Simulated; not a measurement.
Basis-set extrapolation for `CCB(Cl)Cl` (PBE0-D4/def2-TZVP geometry, frozen core). Multiplicity 1, RHF reference.

```csv
,cc-pV(T+d)Z,cc-pV(Q+d)Z
HF,-1022.503459,-1022.516769
MP2 correlation,-0.827521,-0.894026
CCSD(T) correlation,-0.922360,-0.986019
```

Energies in hartree. Use E(X) = E(∞) + A·exp(−5.46·√X) for Hartree–Fock and E(X) = E(∞) + B·X^(−3.05) for correlation, with X = 3 and 4.

Problem. What is the CCSD(T) energy at the basis-set limit?

Solution. HF limit: -1022.516769 + (-0.013310) × 0.30130 = -1022.52078. Correlation limit: -0.986019 + (-0.063659) × 0.71189 = -1.03134. Total: -1023.55212 hartree, 79.3 kcal/mol below CCSD(T)/cc-pV(T+d)Z.

Wall-clock time of a run on this molecule: PBE0-D4/def2-TZVP vibrational analysis, 2.4 min. It ran on 4 threads of Arm Neoverse V1. Shared host; development build.
